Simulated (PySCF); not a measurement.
# Assignment exercise: C4H6F4Si

Mapped SMILES: `[CH3:1]/[CH:2]=[C:3](\[SiH2:4][F:5])[C:6]([F:7])([F:8])[F:9]`. Hydrogens are named by the atom that carries them.

Theoretical values (PySCF 2.14.0 with density-fitted response routines): geometry from GFN2-xTB, σ from GIAO-PBE0/pcSseg-1. One conformer, equivalent nuclei averaged, non-relativistic Hamiltonian, in vacuum.

Chemical shifts δ = σref − σ; ¹³C and ¹H vs TMS, all at this level.

**Question.** Assign these signals to the numbered atoms. ¹³C{¹H} NMR (computed): δ 159.8 (CH), 133.7 (C), 132.3 (C), 21.8 (CH3).

**Answer.** 
159.8 → C2, alkene CH: an sp2 carbon of a C=C bond
133.7 → C6, CF3 carbon: 3 electronegative neighbours deshield it
132.3 → C3, fully substituted alkene carbon: an sp2 carbon of a C=C bond
21.8 → C1, allylic methyl carbon: a saturated carbon with 1 carbon neighbour and no heteroatom attached

C6 and C3 lie closer than the usual error of such a calculation, so a measured spectrum could show them in the other order.

**Question.** Assign these signals to the numbered atoms. ¹H NMR (400 MHz, computed): δ 7.47 (m, 1H), 5.50 (m, 2H), 2.25 (d, 3H).

**Answer.** 
| δ (ppm) | atoms | environment | reason |
| --- | --- | --- | --- |
| 7.47 | H(C2) | hydrogen on an alkene CH | a vinylic proton, deshielded by the sp2 carbon and the C=C anisotropy |
| 5.50 | H(Si4) | hydrogen on a silicon bonded to C, F | – |
| 2.25 | H(C1) | hydrogen on an allylic methyl carbon | allylic position |

Splittings by ¹⁹F in the carbon and heteronuclear signals aren't shown, as no couplings were computed. Shifts are as computed. Against solution values, carbons near 30 ppm lie about +3 ppm off and those near 130 ppm about +5 ppm. Of 1211 compounds with measured shifts, 218 miss one by over three times the rms of a fit or turn the order of signals round; such compounds aren't used in these exercises. No couplings were computed; multiplicities are counted from neighbouring protons, with m where these are inequivalent, close in shift, in a saturated or five-membered ring or joined by F or P, and br s for small geminal =CH2 splittings.

Cost: the PBE0/pcSseg-1 NMR shielding run behind this (15 atoms in its input) needed 63 s of wall time on one thread (processor not recorded).
